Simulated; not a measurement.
Consider the ligand exchange at the Si–C bond: `NC([SiH3])[SiH2]Cl` + H–F → `F[SiH2]Cl` + `NC[SiH3]`.

Gas-phase electronic energies from the program, PBE0-D4/def2-TZVP geometries. CCSD(T)/CBS adds triple-zeta CCSD(T) − MP2 to the extrapolated MP2 energy (def2 sets, frozen cores). This one scheme is used for every species. Functionals use def2-TZVPP. One conformer a species, not always the lowest.

| level | ΔE (kcal/mol) |
| --- | --- |
| r2SCAN | -34.0 |
| CCSD/def2-TZVPP | -33.8 |
| HF/def2-QZVPP | -42.2 |
| MP2/def2-QZVPP | -31.8 |

(1) What does CCSD(T)/CBS give? (Estimate.)

Largest T1 diagnostic among the species: 0.011.

Results:

(1) The program gave: -32.1 kcal/mol. The listed levels differ from it by -1.9, -1.7, -10.1, 0.3 kcal/mol.

In def2-TZVPP, CCSD(T) changes the Hartree–Fock value by +9.2 kcal/mol (the triples alone add +1.4 kcal/mol) and MP2 changes it by +9.8 kcal/mol. The D4 term adds +4.4 kcal/mol with B3LYP and +2.5 kcal/mol with PBE0; it sums over pairs of atoms, weighted by their polarisabilities, and B3LYP, whose exchange is more repulsive, gets the larger term.

B3LYP here is the variant with VWN-RPA as its local correlation; programs differ in this.

CCSD(T)/CBS has its own doubt, a few kJ/mol and more with outer-core shells, so smaller differences from it don't rank the levels.

Wall-clock times of runs on species here (2 to 13 atoms): PBE0-D4/def2-TZVPP single point (4 runs), 0.15 to 5.5 s each; MP2/def2-QZVPP single point (2 runs), 14 to 38 s each. They ran on 2 to 4 threads of various AMD EPYC and Arm Neoverse processors (where recorded). Some hosts were shared with other jobs. The program was a development build.
